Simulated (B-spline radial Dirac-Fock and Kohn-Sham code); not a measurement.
Dipole and non-dipole photoemission parameters of Pu 6p1/2

System: neutral plutonium, [Rn] 5f6 7s2; threshold 33.38 eV (orbital energy of the model). Method: Dirac-Hartree-Slater photoionisation with a Latter tail; cross sections with all multipoles, angular parameters from the dipole term and its interference with E2. Computed with a radial atomic solver.

Input file task.json (cfg lists n, l and occupation; rrms is the nuclear radius in fm):

```json
{"items": [{
  "Z": 94,
  "q": 0,
  "cfg": [[1, 0, 2], [2, 0, 2], [2, 1, 6], [3, 0, 2], [3, 1, 6], [3, 2, 10], [4, 0, 2], [4, 1, 6], [4, 2, 10], [4, 3, 14], [5, 0, 2], [5, 1, 6], [5, 2, 10], [5, 3, 6], [6, 0, 2], [6, 1, 6], [7, 0, 2]],
  "A": 244,
  "rrms": 5.8948,
  "do": "xps",
  "hv": [60, 65.4, 66.0, 69.5, 80, 137.0, 150, 168.0, 188.0, 249.0, 252.0, 321.0, 325.0, 326.0, 400, 579.0, 837.0, 1310.0, 1470.0, 2000, 2140.0, 2370.0, 2430.0, 2984.4, 5650.0, 6000, 6650.0, 6810.0, 8760.0, 9251.7],
  "edges": {"K": 121791.0, "L1": 23104.0, "L2": 22266.0, "L3": 18057.0, "M1": 5933.0, "M2": 5547.0, "M3": 4563.0, "M4": 3970.0, "M5": 3775.0, "N1": 1559.0, "N2": 1380.0, "N3": 1123.0, "N4": 846.0, "N5": 798.0, "N6": 436.0, "N7": 424.0, "O1": 350.0, "O2": 283.0, "O3": 213.0, "O4": 113.0, "O5": 102.0}
}]}
```

Run with: `python xray2_run.py task.json out`

```csv
hν (eV),σ (kb),β,γ,δ
60,1550,1.883,0.102,-0.004
65.4,1180,1.857,0.139,-0.005
66,1150,1.853,0.143,-0.006
69.5,976,1.832,0.165,-0.006
80,635,1.754,0.224,-0.008
137,129,1.190,0.335,-0.004
150,?,?,?,?
168,71.2,0.881,0.298,0.005
188,51.9,0.695,0.255,0.012
249,24.9,0.267,0.110,0.031
252,24.1,0.251,0.104,0.032
321,13.9,0.023,0.006,0.047
325,13.6,0.017,0.004,0.047
326,13.5,0.016,0.003,0.047
400,9.15,0.014,0.008,0.052
579,5.27,0.370,0.224,0.039
837,3.40,0.862,0.493,0.015
1310,2.04,1.315,0.611,-0.006
1470,1.78,1.397,0.594,-0.009
2000,1.21,1.562,0.480,-0.013
2140,1.11,1.588,0.444,-0.013
2370,0.972,1.623,0.387,-0.014
2430,0.940,1.630,0.372,-0.014
2984.4,0.705,1.680,0.249,-0.014
5650,0.262,1.728,0.002,-0.012
6000,0.237,1.727,0.001,-0.012
6650,0.198,1.722,0.009,-0.012
6810,0.190,1.721,0.013,-0.012
8760,0.121,1.700,0.109,-0.011
9251.7,0.109,1.694,0.142,-0.011
```

Q: Give the values at 150 eV.

A: σ = 98.7 kb, β = 1.059, γ = 0.325, δ = 0.000.
